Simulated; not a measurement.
Reactions of CH₄BIO₂, SMILES `OB(O)CI`.

Computed with an electronic-structure code on PBE0-D4/def2-TZVP structures; ΔE is electronic, products minus reactants. CCSD(T)/CBS adds triple-zeta CCSD(T) − MP2 to the extrapolated MP2 energy (def2 sets, frozen cores). This one scheme is used for every species. DFT in def2-TZVPP. Elements past krypton have def2 core potentials. For Br, I, Se, Te outer-core shells are correlated without core-valence functions, which leaves a few kJ/mol of doubt a bond. Scalar relativity is left out up to krypton. One conformer a species, not always the lowest.

```
                                               reaction  CCSD(T)/CBS(def2) (kJ/mol)
            `OB(O)CI` + `O[SiH3]` → `[SiH3]OCI` + `OBO`                           ?
   `OB(O)CI` + `[SiH3][TeH]` → `OB(O)[Te][SiH3]` + `CI`                         -42
                       `OB(O)CI` + HBr → `BrCI` + `OBO`                          67
                         `OB(O)CI` + H₂ → `CB(O)O` + HI                         -58
`OB(O)CI` + `O=C/C=C\O` → `O[B-]1(O)OC=CC=[O+]1` + `CI`                         -87
 `OB(O)CI` + `C[SiH2][TeH]` → `C[SiH2][Te]B(O)O` + `CI`                         -42
             `OB(O)CI` + `C[SeH]` → `C[Se]B(O)O` + `CI`                         -57
                 `OB(O)CI` + H₂Te → `OB(O)[TeH]` + `CI`                           ?
```

(1) Fill in the missing values. (Best estimate.)

Largest T1 diagnostic: 0.018, for `O=C/C=C\O`.

Results:

(1) Computed: `OB(O)CI` + `O[SiH3]` → `[SiH3]OCI` + `OBO`: +83.6 kJ/mol; `OB(O)CI` + H₂Te → `OB(O)[TeH]` + `CI`: -34.6 kJ/mol.

Wall-clock times of runs on species here (2 to 13 atoms): PBE0-D4/def2-TZVPP single point (20 runs), 0.05 to 6.5 s each on 2 to 4 threads, plus one NVIDIA H100 GPU for 2 of the runs; PBE0-D4/def2-TZVP vibrational analysis (15 runs), 0.15 s to 3.3 min each on 2 to 4 threads. They ran on various AMD EPYC and Arm Neoverse processors (where recorded). Some hosts and some GPUs were shared, and the program was a development build.
